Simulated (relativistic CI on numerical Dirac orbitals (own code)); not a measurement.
**Level scheme of Np43+**

Calculated at this level of theory: Dirac-Coulomb-Breit CI, orbitals from a KLI potential per configuration, QED by a radiative potential, unscaled Slater integrals (own radial code, finite nucleus).

CI space (outside the closed core [Ar] 3d10): 4s2.4p6.4d10.4f4, 4s2.4p6.4d10.4f3.5s, 4s2.4p5.4d10.4f5, 4s2.4p6.4d10.4f2.5s2, 4s.4p6.4d10.4f5, 4s2.4p6.4d10.4f2.5s.5p, 4s2.4p6.4d10.4f3.5d, 4s2.4p6.4d10.4f2.5p2, 4s2.4p6.4d9.4f3.5s2, 4s2.4p6.4d10.4f3.6s. Levels of other configurations are missing.

The lowest level is 4s2.4p6.4d10.4f4 5I_4, with 48 % of that term; Hund's rules for 4s2.4p6.4d10.4f4 give 5I with J = 4, in agreement.

| No. | Configuration | Term | J | E (cm⁻¹) | % | Next component (%) | Landé g |
| --- | --- | --- | --- | --- | --- | --- | --- |
| 1 | 4s2.4p6.4d10.4f4 | 5I | 4 | 0 | 48 | 36 3H | 0.740 |
| 2 | 4s2.4p6.4d10.4f4 | 3F | 2 | 49859 | 35 | 18 3D | 0.867 |
| 3 | 4s2.4p6.4d10.4f4 | 5I | 5 | 91355 | 75 | 21 3H | 0.931 |
| 4 | 4s2.4p6.4d10.4f4 | 5I | 4 | 122806 | 30 | 22 3G | 0.964 |
| 5 | 4s2.4p6.4d10.4f4 | 5I | 6 | 128986 | 42 | 37 3K | 0.981 |
| 6 | 4s2.4p6.4d10.4f4 | 5F | 1 | 131316 | 63 | 31 3D | 0.228 |
| 7 | 4s2.4p6.4d10.4f4 | 3K | 7 | 139861 | 37 | 33 3L | 0.998 |
| 8 | 4s2.4p6.4d10.4f4 | 3G | 3 | 144526 | 42 | 29 5F | 0.978 |
| 9 | 4s2.4p6.4d10.4f4 | 3M | 8 | 146761 | 29 | 24 1L | 1.011 |
| 10 | 4s2.4p6.4d10.4f4 | 3P | 0 | 147022 | 55 | 35 5D |  |
| 11 | 4s2.4p6.4d10.4f4 | 5G | 2 | 147953 | 43 | 15 3F | 0.748 |
| 12 | 4s2.4p6.4d10.4f4 | 5G | 3 | 153857 | 42 | 27 3F | 1.047 |
| 13 | 4s2.4p6.4d10.4f4 | 3P | 2 | 161209 | 30 | 26 5S | 1.369 |
| 14 | 4s2.4p6.4d10.4f4 | 3G | 5 | 179333 | 26 | 21 3I | 1.074 |
| 15 | 4s2.4p6.4d10.4f4 | 5F | 4 | 205699 | 27 | 22 3F | 1.156 |
| 16 | 4s2.4p6.4d10.4f4 | 5I | 6 | 212718 | 49 | 38 3K | 0.983 |
| 17 | 4s2.4p6.4d10.4f4 | 5D | 1 | 229163 | 67 | 33 3P | 1.492 |
| 18 | 4s2.4p6.4d10.4f4 | 5I | 7 | 231088 | 52 | 38 3L | 1.043 |
| 19 | 4s2.4p6.4d10.4f4 | 5G | 4 | 236711 | 25 | 19 3F | 1.119 |
| 20 | 4s2.4p6.4d10.4f4 | 3M | 8 | 242515 | 40 | 35 5I | 1.067 |
| 21 | 4s2.4p6.4d10.4f4 | 3H | 6 | 249565 | 35 | 19 3K | 1.090 |
| 22 | 4s2.4p6.4d10.4f4 | 3H | 4 | 251399 | 30 | 24 5G | 0.998 |
| 23 | 4s2.4p6.4d10.4f4 | 5G | 5 | 252742 | 35 | 24 3G | 1.161 |
| 24 | 4s2.4p6.4d10.4f4 | 5F | 2 | 254408 | 25 | 19 5D | 1.241 |
| 25 | 4s2.4p6.4d10.4f4 | 3G | 3 | 258441 | 28 | 27 5G | 1.031 |
| 26 | 4s2.4p6.4d10.4f4 | 3I | 5 | 258912 | 26 | 25 5F | 1.079 |
| 27 | 4s2.4p6.4d10.4f4 | 5F | 2 | 260256 | 29 | 27 1D | 1.074 |
| 28 | 4s2.4p6.4d10.4f4 | 3G | 3 | 263430 | 26 | 23 3F | 1.124 |
| 29 | 4s2.4p6.4d10.4f4 | 3P | 1 | 268891 | 62 | 23 5F | 1.018 |
| 30 | 4s2.4p6.4d10.4f4 | 3M | 9 | 275015 | 71 | 29 3L | 1.034 |
| 31 | 4s2.4p6.4d10.4f4 | 3L | 8 | 276835 | 63 | 32 1L | 1.008 |
| 32 | 4s2.4p6.4d10.4f4 | 5D | 2 | 280204 | 28 | 23 1D | 1.252 |
| 33 | 4s2.4p6.4d10.4f4 | 3F | 4 | 282599 | 47 | 15 5F | 1.185 |
| 34 | 4s2.4p6.4d10.4f4 | 3P | 0 | 285299 | 91 | 8 5D |  |
| 35 | 4s2.4p6.4d10.4f4 | 3H | 5 | 286335 | 47 | 17 3I | 1.053 |
| 36 | 4s2.4p6.4d10.4f4 | 3I | 6 | 290415 | 57 | 28 3H | 1.041 |
| 37 | 4s2.4p6.4d10.4f4 | 3F | 2 | 291697 | 40 | 25 5G | 0.761 |
| 38 | 4s2.4p6.4d10.4f4 | 3I | 7 | 300379 | 45 | 31 1K | 1.050 |
| 39 | 4s2.4p6.4d10.4f4 | 3F | 3 | 305993 | 38 | 36 3D | 1.112 |
| 40 | 4s2.4p6.4d10.4f4 | 3H | 6 | 308406 | 39 | 32 1I | 1.056 |
| 41 | 4s2.4p6.4d10.4f4 | 3H | 4 | 314378 | 31 | 24 1G | 0.998 |
| 42 | 4s2.4p6.4d10.4f4 | 3M | 10 | 314989 | 55 | 45 1N | 1.049 |
| 43 | 4s2.4p6.4d10.4f4 | 3H | 4 | 325739 | 39 | 24 3F | 1.097 |
| 44 | 4s2.4p6.4d10.4f4 | 3K | 6 | 328589 | 40 | 39 5G | 1.084 |
| 45 | 4s2.4p6.4d10.4f4 | 3H | 5 | 337401 | 53 | 20 3G | 1.044 |

Energies count from the lowest computed level.

The mean weight of the leading LS term, summed over parents, in these 45 levels is 43 %, and that of the leading jj configuration (from the same eigenvectors) 86 %, so the LS labels are nominal.

At this charge energies of transitions that change n are usually good to better than 1 %, and those within a shell (Δn = 0) to a few per cent.

LS names give the leading component of a level, which can be under half, so a name can repeat, a term be missing and a line seem to break the LS rules.

Time and hardware: the run behind this took 2.2 s of wall time on one thread (processor not recorded).
